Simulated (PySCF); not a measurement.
**`C[Si@@H]1SC[C@H](C#N)S1` in a uniform electric field**

Species: C4H7NS2Si.
Atom-mapped SMILES: `[CH3:1][Si@@H:2]1[S:3][CH2:4][C@H:5]([C:6]#[N:7])[S:8]1` (hydrogens: H9, H10, H11 on C1; H12 on Si2; H13, H14 on C4; H15 on C5)

Cartesian coordinates in Å at the GFN2-xTB level; atoms count from 1:
```xyz
15
C4H7NS2Si angstrom
C      2.270    0.625   -0.740
Si     1.189   -0.775   -0.080
S     -0.523   -1.082   -1.355
C     -1.788   -0.920   -0.049
C     -1.423    0.152    0.965
C     -1.305    1.454    0.364
N     -1.153    2.478   -0.122
S      0.190   -0.239    1.766
H      1.699    1.548   -0.846
H      2.676    0.370   -1.714
H      3.102    0.819   -0.069
H      1.835   -2.049    0.192
H     -2.721   -0.669   -0.556
H     -1.893   -1.885    0.449
H     -2.159    0.181    1.774
```

Level: wB97X-D/def2-SVPD (PySCF); nuclei fixed, core orbitals frozen in the response. Permanent dipole (-0.023, -2.644, 0.955) D (1 au = 2.5417 D). Static polarisability (au):

```
x   115.28  -0.69  -1.98
y    -0.69 106.75  -0.32
z    -1.98  -0.32 106.65
```

Only the terms in μ and α are kept: μ(F) = μ + αF and ΔE = −μ·F − ½ F·αF.

Task: A field of 0.002 au (0.103 V/Å) is applied along each axis in both senses. Find the induced dipole, the size of the total dipole and the two energy terms.

Result: 
```tsv
field along	induced x (D)	induced y (D)	induced z (D)	total size (D)	−μ·F (kJ/mol)	−½F·αF (kJ/mol)
+x	0.586	-0.004	-0.010	2.867	+0.048	-0.605
−x	-0.586	0.004	0.010	2.877	-0.048	-0.605
+y	-0.004	0.543	-0.002	2.308	+5.462	-0.561
−y	0.004	-0.543	0.002	3.327	-5.462	-0.561
+z	-0.010	-0.002	0.542	3.040	-1.973	-0.560
−z	0.010	0.002	-0.542	2.674	+1.973	-0.560
```

Task: For the field (0.0006, -0.0014, -0.0008) au, what is the induced dipole, and what angle does it make with the field?

Result: αF = (0.182, -0.380, -0.219) D, at 2.2° to the field. The polarisability along this direction, F·αF/F², is 108.56 au, against a mean of 109.56 au.

Task: At what field along the permanent dipole would the induced dipole along it equal the permanent one, in this linear picture?

Result: The polarisability along the dipole is 106.94 au, so F = 1.1060 au / 106.94 au = 0.0103 au = 0.53 V/Å; higher-order terms are ignored.

Task: What field makes μF equal to kT at 200 K?

Result: kT = 0.6334 × 10⁻³ Eh, so F = 0.000573 au = 2.94 MV/cm.

Task: A unit point charge sits 8 Å away. Estimate the induction energy −αe²/2R⁴ with the mean polarisability, treating the molecule as a point.

Result: R = 15.12 bohr, so the energy is −109.6/(2 × 15.12⁴) Eh = -2.75 kJ/mol. The charge–dipole term at its most favourable orientation, −μe/R², is -12.7 kJ/mol.

Isolated species at its GFN2-xTB geometry (one conformer only).

The run behind these numbers computed excited states as well. Hardware: one thread of an Intel Xeon at 2.50 GHz, no GPU, shared host. Cost: 2.2 min wall, 1.0 GiB resident at most.

Note: wB97X-D ran without an empirical dispersion term, which enters the total energy and its gradient alone.
